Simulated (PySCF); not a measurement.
Positional isomers: quinoline methyl. Isolated molecules, 0 K electronic values unless said otherwise. Strings in code marks are SMILES.

The LUMO from two functionals at the same geometries (B3LYP-D3(BJ)/def2-SVP), both in PySCF: PBE-D3(BJ)/def2-TZVP and TPSSh-D3(BJ)/def2-TZVP. 

```tsv
species	PBE-D3(BJ)/def2-TZVP (eV)
`Cc1ccc2ccccc2n1`	-2.29
`c1cnc2c(cccc2c1)C`	-2.37
`Cc1ccnc2ccccc12`	-2.37
`c12ccccc1ncc(c2)C`	-2.32
```

Q: What does TPSSh-D3(BJ)/def2-TZVP give for each?

A: 
- `Cc1ccc2ccccc2n1`: -1.83
- `c1cnc2c(cccc2c1)C`: -1.91
- `Cc1ccnc2ccccc12`: -1.91
- `c12ccccc1ncc(c2)C`: -1.85
Over these rows, drawn at random from the members with no instability flagged (it was tested for open shells, ions and some series alone), PBE minus TPSSh-D3(BJ): mean -0.47 eV, from -0.47 eV to -0.46 eV.
